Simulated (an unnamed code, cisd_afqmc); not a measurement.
Species: GeH$_{3}$, charge 0, doublet. GeH3 (SMILES [GeH3], doublet).
B3LYP-D3(BJ)/def2-TZVP minimum from the unnamed code:
```
Ge
H 1 1.5431
H 1 1.5431 2 110.72
H 1 1.5431 2 110.72 3 -123.21
```
Charge 0, spin multiplicity 2.

Atomisation energy term by term, kcal/mol (programs: unnamed code, cisd_afqmc). UHF or UKS for unpaired electrons; spin-orbit terms are left out. Correlated methods leave the cores frozen (noble-gas shells, and filled d and f shells in the p block). No relativity. AFQMC/CISD: phaseless, guided by CISD from CCSD amplitudes; bars are statistical, one sigma. Outlying blocks are dropped, and bars are widened where a walk drifts. Over all cases where full CI ran beside it in this data, AFQMC minus full CI had a median of +0.1 mEh and passed +0.4 mEh in a tenth of the cases. CBS(X,Y): correlation extrapolated as X^-3, Hartree-Fock from the larger set (Q,5: extrapolated as (X+1)exp(-9√X)). A bracket is a step between two methods taken in the basis named. For partners of very few electrons the exact lower level stands in for a higher one.

```csv
term,basis,kcal/mol
Hartree-Fock,"CBS(cc-pVQZ,cc-pV5Z)",156.07
CCSD correlation,"CBS(cc-pVQZ,cc-pV5Z)",48.81
(T),"CBS(cc-pVQZ,cc-pV5Z)",1.03
CCSDT(Q) - CCSD(T),cc-pVQZ,0.16
CCSDTQ - CCSDT(Q),cc-pVDZ,0.00
minus zero-point energy,"B3LYP-D3(BJ)/def2-TZVP, harmonic",-12.48
sum: D0,,193.6
```

The step beyond CCSD(T) by other levels: CCSDTQ in cc-pVDZ 0.21; AFQMC/CISD in cc-pVDZ 0.27 ± 0.08; CCSDT(Q) in cc-pVDZ 0.21; CCSDT(Q) in cc-pVTZ 0.14 kcal/mol.
